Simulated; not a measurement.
Results of a calculation; reference values are marked as such.
Neutral platinum, configuration [Xe] 4f14 5d9 6s1.

Level of theory: Dirac Kohn-Sham, PBEsol, spin-unpolarised, spherical densities, point nucleus; open shells are shared between the two j in proportion to 2j + 1; speed of light set to 205.554 atomic units (1.5 times the physical value, a model run) (a radial shooting solver on a logarithmic mesh with Libxc functionals).

Energy parts (hartree):
part                       energy
total                 -17776.4082
kinetic                18730.2971
electron-nucleus      -43220.9932
Hartree                 7053.1431
exchange-correlation    -338.8553

Orbitals (lengths in bohr, moments of r in powers of bohr):
| orbital | occ. | eigenvalue (hartree) | <r^2> | small-component weight |
|---|---|---|---|---|
| 1s1/2 | 2 | -2718.863 | 0.0004614 | 3.68e-02 |
| 2s1/2 | 2 | -462.5680 | 0.007097 | 8.26e-03 |
| 2p1/2 | 2 | -444.0527 | 0.005155 | 8.30e-03 |
| 2p3/2 | 4 | -419.2658 | 0.005680 | 7.92e-03 |
| 3s1/2 | 2 | -108.1409 | 0.04489 | 2.76e-03 |
| 3p1/2 | 2 | -99.59272 | 0.04121 | 2.74e-03 |
| 3p3/2 | 4 | -94.19134 | 0.04400 | 2.63e-03 |
| 3d3/2 | 4 | -78.93958 | 0.03389 | 2.58e-03 |
| 3d5/2 | 6 | -77.61472 | 0.03467 | 2.55e-03 |
| 4s1/2 | 2 | -22.83091 | 0.2173 | 9.18e-04 |
| 4p1/2 | 2 | -19.18157 | 0.2228 | 8.78e-04 |
| 4p3/2 | 4 | -17.90813 | 0.2373 | 8.36e-04 |
| 4d3/2 | 4 | -11.50865 | 0.2517 | 7.50e-04 |
| 4d5/2 | 6 | -11.23751 | 0.2570 | 7.38e-04 |
| 4f5/2 | 6 | -2.85799 | 0.3123 | 5.74e-04 |
| 4f7/2 | 8 | -2.79925 | 0.3162 | 5.69e-04 |
| 5s1/2 | 2 | -3.24818 | 1.146 | 2.22e-04 |
| 5p1/2 | 2 | -2.10030 | 1.373 | 1.87e-04 |
| 5p3/2 | 4 | -1.89168 | 1.483 | 1.74e-04 |
| 5d3/2 | 3.6 | -0.26219 | 3.295 | 8.81e-05 |
| 5d5/2 | 5.4 | -0.24001 | 3.460 | 8.47e-05 |
| 6s1/2 | 1 | -0.17225 | 11.71 | 2.08e-05 |
| 6p1/2 | 0 | -0.03368 | 29.82 | 7.87e-06 |

The highest occupied level is 6s1/2 at -4.687 eV. The density falls to 0.001 e/bohr^3 at r = 4.40 bohr.

The run behind this needed 0.28 s of wall time on one thread (processor not recorded).
